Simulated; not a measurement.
Isolated molecules relaxed with PBE0-D4/def2-TZVP; ΔE leaves out vibrations. CCSD(T)/CBS is the MP2 limit (def2-TZVPP, def2-QZVPP) plus CCSD(T) − MP2 in def2-TZVPP, frozen cores. Functionals use def2-TZVPP. B3LYP here is the variant with VWN-RPA as its local correlation; programs differ in this. One conformer a species, not always the lowest.

Consider the redistribution: `CS[SiH](O)S` + `NBS` → `CS[SiH](N)O` + `SBS`.

```json
{"level": "PBE-D4", "ΔE (kJ/mol)": "44.2", "difference from CCSD(T)/CBS": "4.9"}
{"level": "ωB97M-V", "ΔE (kJ/mol)": "42.2", "difference from CCSD(T)/CBS": "2.9"}
{"level": "B2PLYP", "ΔE (kJ/mol)": "40.0", "difference from CCSD(T)/CBS": "0.7"}
{"level": "B3LYP", "ΔE (kJ/mol)": "41.5", "difference from CCSD(T)/CBS": "2.2"}
{"level": "SCS-MP2/def2-TZVPP", "ΔE (kJ/mol)": "38.6", "difference from CCSD(T)/CBS": "-0.7"}
{"level": "CCSD(T)/def2-TZVPP", "ΔE (kJ/mol)": "38.3", "difference from CCSD(T)/CBS": "-1.0"}
{"level": "HF/def2-QZVPP", "ΔE (kJ/mol)": "39.2", "difference from CCSD(T)/CBS": "-0.1"}
{"level": "SCS-MP2/def2-QZVPP", "ΔE (kJ/mol)": "39.1", "difference from CCSD(T)/CBS": "-0.2"}
{"level": "MP2/CBS(def2)", "ΔE (kJ/mol)": "40.1", "difference from CCSD(T)/CBS": "0.8"}
{"level": "CCSD/CBS(def2)", "ΔE (kJ/mol)": "39.4", "difference from CCSD(T)/CBS": "0.1"}
{"level": "CCSD(T)/CBS", "ΔE (kJ/mol)": "39.3", "difference from CCSD(T)/CBS": "0"}
```

Largest T1 diagnostic among the species: 0.014.

CCSD(T)/CBS has its own doubt, a few kJ/mol and more with outer-core shells, so smaller differences from it don't rank the levels.

Wall-clock times of runs on species here (6 to 12 atoms): PBE-D4/def2-TZVPP single point (4 runs), 2 to 7.5 s each on 2 to 4 threads; B97M-V/def2-TZVPP single point (2 runs), 5.5 to 6 s each on 2 threads; PBE0-D4/def2-TZVP relaxation (4 runs), 16 to 75 s each on 2 to 4 threads; CCSD(T)/def2-TZVPP single point (4 runs), 14 s to 4 min each on 2 to 4 threads. The processor was Arm Neoverse V1 (where recorded). Some hosts were shared with other jobs. The program was a development build.
